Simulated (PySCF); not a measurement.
C3H10O2Si, SMILES O[Si@@H](OCC)C.

Geometry optimised at PBE0-D3(BJ)/def2-SVP. The structure was generated by enumeration; whether it is a known compound was not checked. One conformer was computed; it need not be the lowest.

Two levels are set side by side: TDA-PBE/def2-SVPD (PySCF) and TDA-B3LYP/def2-SVPD (PySCF). Vertical, same geometry. The lowest singlet is HOMO→LUMO 100 % with PBE and HOMO→LUMO 98 % with the other functional; states are paired by order. Differences are taken from unrounded values.

| quantity | TDA-B3LYP |
|---|---|
| lowest singlet excitation (eV) | 6.91 |
| lowest triplet excitation (TDA) (eV) | 6.79 |

Task: What does TDA-PBE give, and how far is it from TDA-B3LYP? (An estimate is asked for; the answer gives what the named calculation found.)

Result: 
```csv
quantity,TDA-PBE,TDA-PBE minus TDA-B3LYP
lowest singlet excitation (eV),6.11,-0.81
lowest triplet excitation (TDA) (eV),6.02,-0.78
```

A lower first singlet is the usual sign of a functional without exact exchange. Differences between two approximate levels are no errors against the true value.

Rough cost on one machine, each run with all the roots and properties that it gave: TDA-B3LYP against TDA-PBE about 3 times.
